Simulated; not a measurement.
Program: an electronic-structure code. Geometries: PBE0-D4/def2-TZVP. ΔE: electronic, gas phase. CCSD(T)/CBS adds triple-zeta CCSD(T) − MP2 to the extrapolated MP2 energy (def2 sets, frozen cores). This one scheme is used for every species. Double bonds are as drawn, so ΔE can hold a change between cis and trans. DFT in def2-TZVPP. Scalar relativity is left out up to krypton. One conformer a species, not always the lowest.

`C/C=[C](/F)[ZnH]` + `C[SiH2]O` → `C[SiH2][O][ZnH]` + `C/C=C\F`  (ligand exchange at a Zn–C bond)

(1) Is it downhill or uphill in electronic energy at CCSD(T)/CBS, and by how much? (Best estimate.)

(2) What do these levels give: PBE-D4, r2SCAN-D4, PBE0, CCSD/def2-TZVPP, HF/def2-QZVPP, CCSD/CBS(def2)? (Estimate.)

Largest T1 diagnostic among the species: 0.015.

## Answers

(1) Computed: Downhill: ΔE = -21.9 kcal/mol.

(2) The calculation gave: PBE-D4 -18.5, r2SCAN-D4 -21.0, PBE0 -19.9, CCSD/def2-TZVPP -22.4, HF/def2-QZVPP -26.4, CCSD/CBS(def2) -22.7 kcal/mol.

In def2-TZVPP, CCSD(T) changes the Hartree–Fock value by +3.9 kcal/mol (the triples alone add +0.8 kcal/mol) and MP2 by +3.6 kcal/mol. From PBE to PBE0 (25 % exact exchange), in def2-TZVPP and without D4, ΔE moves by −1.2 kcal/mol.

Wall-clock times of runs on species here: PBE0-D4/def2-TZVP vibrational analysis (3 runs), 86 s to 2.3 min each. They ran on 2 to 4 threads of AMD EPYC 7R13 (where recorded), plus one NVIDIA H100 GPU for one of the runs. Some shared hosts and GPUs; development build.
